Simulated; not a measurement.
`F[SiH](S)[O][GeH3]` + H₂ → `F[SiH2][O][GeH3]` + H₂S at 600 K and 1 bar (hydrogenolysis of the Si–S bond).

Program: an electronic-structure code. Geometries: PBE0-D4/def2-TZVP. ΔE: electronic, gas phase. CCSD(T)/CBS is the MP2 limit (def2-TZVPP, def2-QZVPP) plus CCSD(T) − MP2 in def2-TZVPP, frozen cores. This one scheme is used for every species. For Ge outer-core shells are correlated without core-valence functions, which leaves a few kJ/mol of doubt a bond. Scalar relativity is left out up to krypton. Each species was taken in one conformer, which may not be the lowest.

```tsv
species	CCSD(T)/CBS energy (Eh)	H − E (kJ/mol)	S (J/(mol·K))
`F[SiH](S)[O][GeH3]`	-2941.10338	201.7	510.6
H₂	-1.17544	43.9	150.8
`F[SiH2][O][GeH3]`	-2543.28863	184.9	443.9
H₂S	-398.97279	60.8	230.9
```

H − E and S are ideal-gas, rigid-rotor, harmonic terms from PBE0-D4/def2-TZVP, for one conformer and one mirror image of each species. For small species the MP2-based limit differs from directly extrapolated CCSD(T) by up to some mEh (0.8 for H₂); such offsets cancel only in part. 1 Eh = 2625.50 kJ/mol, R = 8.31446 J/(mol·K).

Q: By hand: ΔE, ΔH, ΔS and ΔG.

A: ΔE = (-2543.28863) + (-398.97279) − (-2941.10338) − (-1.17544) = 0.01740 Eh = 45.7 kJ/mol. Δ(H − E) = 184.9 + 60.8 − 201.7 − 43.9 = 0.1, so ΔH = 45.8 kJ/mol. ΔS = 443.9 + 230.9 − 510.6 − 150.8 = 13.4 J/(mol·K). ΔG = 45.8 − 600 × (13.4)/1000 = 37.8 kJ/mol.

Q: By hand: the equilibrium constant, and the temperature at which ΔG would vanish if ΔH and ΔS stayed fixed.

A: log₁₀ K = −ΔG/(RT ln 10) = -3.3. ΔG = 0 at ΔH/ΔS = 3418 K, far beyond where these terms or the molecules hold.

The number of gas molecules stays the same, so ΔS is small and ΔH decides. A doubt of 5 kJ/mol in ΔE shifts log₁₀ K by 0.4 here. Other conformers and mirror images would add mixing entropy, several J/(mol·K) or more a flexible species. Modes under 60 cm⁻¹, often nearly free rotors, make the harmonic entropy too high. These are equilibria of isolated gas molecules and say nothing of rates. Largest T1 diagnostic: 0.012 (customary marks: 0.02 for closed shells, 0.045 for open ones).

Wall times of runs on species here (2 to 10 atoms): PBE0-D4/def2-TZVPP single point (4 runs), 0.05 to 4.5 s each on 2 to 4 threads; CCSD(T)/def2-QZVPP single point (2 runs), 0.15 to 8 s each on 2 threads; PBE0-D4/def2-TZVP relaxation (4 runs), 0.15 to 85 s each on 2 to 4 threads; MP2/def2-QZVPP single point (2 runs), 18 to 31 s each on 4 threads; PBE0-D4/def2-TZVP vibrational analysis (4 runs), 0.15 s to 3.2 min each on 2 to 4 threads; CCSD(T)/def2-TZVPP single point (4 runs), 0.1 s to 5.3 min each on 2 to 4 threads. The processor was Arm Neoverse V2 (where recorded). Some hosts were shared, so the times are rough. The program was a development build.
